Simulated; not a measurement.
The americium ion Am86+, configuration [He] 2s2 2p5. Method: non-relativistic Kohn-Sham, LDA (Slater exchange, Perdew-Wang correlation), spin-unpolarised, spherical densities, point nucleus; relativity is left out, which matters for an element this heavy; computed with a radial shooting solver on a logarithmic mesh with Libxc functionals.

Unscreened Slater integrals over Kohn-Sham orbitals (hartree).

\begin{tabular}{lr}
integral & value \\ \hline
F0(2p,2p) & 16.553 \\
F2(2p,2p) & 7.9747 \\
F0(2p,2s) & 14.858 \\
G1(2p,2s) & 8.1773 \\
F0(2p,1s) & 22.234 \\
G1(2p,1s) & 4.4804 \\
F0(2s,2s) & 13.825 \\
F0(2s,1s) & 19.313 \\
G0(2s,1s) & 1.9649 \\
F0(1s,1s) & 58.982 \\
\end{tabular}

Derived for the open shells (J is the average intra-shell exchange parameter used in DFT+U). 2p: J = F2/5 = 1.595 hartree.

Timing: the calculation behind this took 0.02 s (wall time) on one thread (processor not recorded).
